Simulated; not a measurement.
One change: `[SiH3][CH](Cl)[InH2]` becomes `BC([SiH3])Cl`.

PBE0-D4/def2-TZVP geometries, multiplicity 1.  `[SiH3][CH](Cl)[InH2]` holds a close contact that its SMILES doesn't draw: In···Cl 2.92 Å.

Elements past krypton have def2 core potentials.

```json
{"property": "zero-point energy (PBE0-D4/def2-TZVP) / kJ/mol", "`[SiH3][CH](Cl)[InH2]`": "141.9"}
{"property": "HOMO–LUMO gap (ωB97M-V/def2-TZVPP) / eV", "`[SiH3][CH](Cl)[InH2]`": "9.20"}
{"property": "HOMO–LUMO gap (PBE/def2-TZVPP) / eV", "`[SiH3][CH](Cl)[InH2]`": "3.75"}
{"property": "HOMO energy (PBE0/def2-TZVPP) / eV", "`[SiH3][CH](Cl)[InH2]`": "-7.26"}
{"property": "HOMO energy (B3LYP/def2-TZVPP) / eV", "`[SiH3][CH](Cl)[InH2]`": "-7.06"}
{"property": "ideal-gas entropy at 298 K and 1 bar (rigid rotor, harmonic PBE0-D4/def2-TZVP) / J/(mol·K)", "`[SiH3][CH](Cl)[InH2]`": "377"}
```

Problem. Give the same properties after the change, and the shifts. (Estimate.)

Solution. The program gave:
```
                                                                                  property  `BC([SiH3])Cl`  shift
                                            zero-point energy (PBE0-D4/def2-TZVP) / kJ/mol           166.7   24.8
                                                   HOMO–LUMO gap (ωB97M-V/def2-TZVPP) / eV           10.39   1.19
                                                       HOMO–LUMO gap (PBE/def2-TZVPP) / eV            3.98   0.23
                                                        HOMO energy (PBE0/def2-TZVPP) / eV           -8.04  -0.78
                                                       HOMO energy (B3LYP/def2-TZVPP) / eV           -7.80  -0.74
ideal-gas entropy at 298 K and 1 bar (rigid rotor, harmonic PBE0-D4/def2-TZVP) / J/(mol·K)             331    -46
```

With PBE0 the HOMO falls by 0.78 eV and the LUMO falls by 0.14 eV, so the gap widens by about 0.64 eV. PBE moves the HOMO by -0.61 eV and ωB97M-V by -0.89 eV.

Positive LUMOs are unbound, so they and the gaps depend on the basis.

B3LYP here is the variant with VWN-RPA as its local correlation; programs differ in this.

Wall times of runs on species here (10 atoms): PBE0-D4/def2-TZVPP single point (2 runs), 3.6 to 7.5 s each; B97M-V/def2-TZVPP single point (2 runs), 10 to 19 s each; wB97M-V/def2-TZVPP single point (2 runs), 14 to 25 s each; PBE0-D4/def2-TZVP relaxation (2 runs), 30 to 69 s each; PBE0-D4/def2-TZVP vibrational analysis (2 runs), 2.5 to 4.4 min each. They ran on 2 to 4 threads of Arm Neoverse V2 or Intel Xeon Platinum 8259CL. The hosts were shared, and the program was a development build.
